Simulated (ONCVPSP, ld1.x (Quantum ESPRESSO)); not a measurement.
# Hardness and transferability of assorted potentials

Generated with ld1.x 7.5 (TM, RRKJ, ultrasoft, PAW), atompaw 4.2 or ONCVPSP 4.0.1. The cutoff is in Ry: for ld1.x and atompaw files where the sum of valence levels is converged to 10 mRy in a Bessel basis, for ONCV files where the hardest occupied wave has 1 mHa per electron of residual kinetic energy. The error is the largest all-electron minus pseudo excitation energy over each file’s own four to seven test configurations (ionisations up to +4, promotions, holes and added fractions of an electron), all of which were solved. The labels leave out finer settings (local radius, basis sizes, second energies), which also bear on the numbers. Spin-polarised tests are not counted. The rows are a selection from randomly drawn settings: files with unsolved tests, undetermined cutoffs or missed reference levels are left out.

A true bound ghost makes a file unfit for plane-wave use even where its test errors are small: the radial tests pick states by their node count and pass the ghost by.

```tsv
element	potential	cutoff (Ry)	largest error (meV)	bound ghosts
Co	ONCV, Wu-Cohen, non-relativistic, rc 1.00/1.00/1.00/0.84 (spdf), local smoothed, core correction yes, reference 3s2 3p6 3d6, qcut 11.9/17.3/19.2/12.3, projectors 2/2/2/2	230	+4.4	none
Pd	TM semilocal, PBE, scalar-relativistic, rc 1.20/1.80/1.05 (spd), local p, core correction yes, reference 4s2 4p6 4d8 5s0 5p0	120	+238	none
Sb	RRKJ, PBE, fully relativistic, rc 1.70/1.75/1.55 (spd), local s, core correction yes, reference 4d10 5s1 5p4	70	+2.4	none
Au	TM, BP86, scalar-relativistic, rc 1.75/2.65/1.25 (spd), local p, core correction no, reference 5d10 6s0 6p0	70	-1313	none
Ra	ONCV, PBE, scalar-relativistic, rc 2.55/2.20/2.30 (spd), local smoothed, core correction no, reference 6s2 6p6 7s2, qcut 3.9/4.1/4.6, projectors 3/2/2	29	-1.9	none
Md	ONCV, PBE, fully relativistic, rc 2.30/2.30/3.75 (spd), local smoothed, core correction yes, reference 6s2 6p6 6d1 7s1.5 7p0.5, qcut 4.7/6.8/3.7, projectors 2/2/1	25	+29	none
```

(1) Fill in the row for Ar: ONCV, PBE, non-relativistic, rc 1.15/1.35/1.35 (spd), local smoothed, core correction yes, reference 3s2 3p6, qcut 6.1/7.6/7.6, projectors 3/2/2.

Answers

(1) cutoff 36 Ry, largest error +58 meV, bound ghosts: s.

Time and hardware: 7 timed runs behind this took 2.4 to 10 s of wall time each (median 3.6 s), on one thread (processor not recorded).
